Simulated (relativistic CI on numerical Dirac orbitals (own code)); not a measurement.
**Slater and spin-orbit integrals, Pu³⁶⁺**

Computed by Dirac-Coulomb-Breit CI, orbitals from a KLI potential per configuration, QED by a radiative potential, unscaled Slater integrals (own radial code, finite nucleus).

Slater integrals F^k, G^k are unscaled and averaged over j, outside the closed core [Ar] 3d10; ζ comes from projecting the Hamiltonian with its Breit term on Σ l·s of the shell.

- 4s2.4p6.4d10.4f12: F^2(4f,4f) = 328420, F^4(4f,4f) = 213810, F^6(4f,4f) = 156260, ζ(4f) = 31011 cm⁻¹; <r>(4f) = 0.3184, <r^2>(4f) = 0.1164 (bohr units).
- 4s2.4p6.4d10.4f11.5s: F^2(4f,4f) = 330940, F^4(4f,4f) = 215560, F^6(4f,4f) = 157570, ζ(4f) = 31537, G^3(4f,5s) = 46590 cm⁻¹; <r>(4f) = 0.3164, <r^2>(4f) = 0.1149, <r>(5s) = 0.5672, <r^2>(5s) = 0.3588 (bohr units).
- 4s2.4p6.4d9.4f13: ζ(4d) = 163800, F^2(4d,4f) = 300080, F^4(4d,4f) = 194970, G^1(4d,4f) = 317550, G^3(4d,4f) = 215310, G^5(4d,4f) = 157060, ζ(4f) = 30807 cm⁻¹; <r>(4d) = 0.3333, <r^2>(4d) = 0.1274, <r>(4f) = 0.3188, <r^2>(4f) = 0.1167 (bohr units).

Averages of the first 10 configurations, taken without configuration mixing, which lowers the lowest level and can move excited configurations by several eV; other configurations of the list can lie among them:

```csv
Configuration,Parity,States,Average energy above the lowest level (eV)
4s2.4p6.4d10.4f12,even,91,15.1
4s2.4p6.4d10.4f11.5s,odd,728,241.5
4s2.4p6.4d9.4f13,odd,140,401.3
4s2.4p6.4d10.4f10.5s2,even,1001,481.5
4s2.4p6.4d8.4f14,even,45,790.6
4s2.4p6.4d10.4f11.5p,even,2184,377.5
4s2.4p6.4d10.4f10.5s.5p,odd,12012,613.8
4s2.4p5.4d10.4f13,even,84,798.1
4s2.4p6.4d9.4f12.5s,even,1820,625.0
4s.4p6.4d10.4f13,odd,28,1153.2
```

Time and hardware: the run behind this took 2.8 s (wall time) on one thread (processor not recorded).
